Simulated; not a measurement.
The numbers below are computed, except where a source is named.
Question: Coulomb parameter of the 4f shell of the terbium ion Tb2+ in the model configuration [Xe] 4f8 6s1, as a second difference U = [E(n + 0.5) + E(n - 0.5) - 2 E(n)] / (0.5)^2 with all orbitals relaxed. "Bare": the charge of the atom changes with n. "Screened": the 6s shell takes up the change at fixed total charge, which measures U(4f,4f) + U(6s,6s) - 2 U(4f,6s). Code: a radial shooting solver on a logarithmic mesh with Libxc functionals. Model: Dirac Kohn-Sham, PBEsol, spin-unpolarised, spherical densities, finite nucleus; open shells are shared between the two j in proportion to 2j + 1; Fermi nuclear charge, rms radius 5.06 fm. Estimate both.

Answer: U(bare) = 17.746 eV, U(screened by 6s) = 7.334 eV.

Cost: 5 timed runs behind this took 0.2 to 0.22 s of wall time each (median 0.21 s), on one thread (processor not recorded).
